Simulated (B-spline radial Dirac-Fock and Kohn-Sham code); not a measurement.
## EELS cross sections of the Ba M1 (3s) edge

System: neutral barium, configuration 1s2 2s2 2p6 3s2 3p6 3d10 4s2 4p6 4d10 5s2 5p6 6s2. Method: the first Born approximation with generalised oscillator strengths from a Dirac-Hartree-Slater potential (longitudinal and transverse terms; continuum final states only, so no white lines or fine structure). Computed with a radial finite-basis atomic code. The edge is taken at 1293.0 eV (tabulated value).

Input file task.json (cfg lists n, l and occupation; rrms is the nuclear radius in fm):

```json
{"items": [{
  "Z": 56,
  "q": 0,
  "cfg": [[1, 0, 2], [2, 0, 2], [2, 1, 6], [3, 0, 2], [3, 1, 6], [3, 2, 10], [4, 0, 2], [4, 1, 6], [4, 2, 10], [5, 0, 2], [5, 1, 6], [6, 0, 2]],
  "A": 138,
  "rrms": 4.8378,
  "do": "eels",
  "beams": [[60, 5], [60, 100], [80, 5], [80, 100], [100, 20], [120, 5], [120, 10], [120, 20], [120, 50], [120, 100], [200, 20], [300, 5], [300, 10], [300, 100]],
  "edges": {"M1": 1293.0}
}]}
```

Command: `python xray2_run.py task.json out`

Generalised oscillator strength df/dE of the whole subshell in 10⁻³ per eV, against momentum transfer:

```tsv
q (1/a₀)	3 eV above	50 eV above	65 eV above	150 eV above
0.0400	0.584	0.557	0.548	0.507
0.0527	0.584	0.557	0.548	0.507
0.0695	0.584	0.557	0.548	0.507
0.0916	0.584	0.557	0.548	0.508
0.121	0.584	0.557	0.548	0.508
0.159	0.584	0.557	0.548	0.508
0.210	0.584	0.557	0.548	0.508
0.277	0.585	0.558	0.549	0.508
0.365	0.585	0.558	0.549	0.509
0.481	0.586	0.559	0.550	0.510
0.634	0.588	0.561	0.552	0.511
0.836	0.591	0.564	0.555	0.514
1.10	0.596	0.570	0.561	0.519
1.45	0.605	0.580	0.571	0.528
1.91	0.618	0.599	0.589	0.543
2.52	0.638	0.633	0.622	0.570
3.33	0.662	0.693	0.679	0.617
4.39	0.675	0.784	0.765	0.690
5.78	0.644	0.873	0.852	0.776
7.62	0.529	0.851	0.834	0.793
10.0	0.341	0.606	0.600	0.608
13.2	0.147	0.254	0.255	0.275
17.5	0.0289	0.0451	0.0458	0.0520
23.0	0.000726	0.00111	0.00115	0.00142
30.3	0.000822	0.000866	0.000874	0.000915
40.0	0.000381	0.000407	0.000413	0.000446
```

As q goes to zero the values tend to the optical oscillator strength. At 150 eV above the edge the largest value on this grid is at q = 7.62 per a₀; a free electron at rest would take up the loss of 1443 eV at q = 10.3 per a₀, where the Bethe ridge forms once the loss is well above the edge energy.
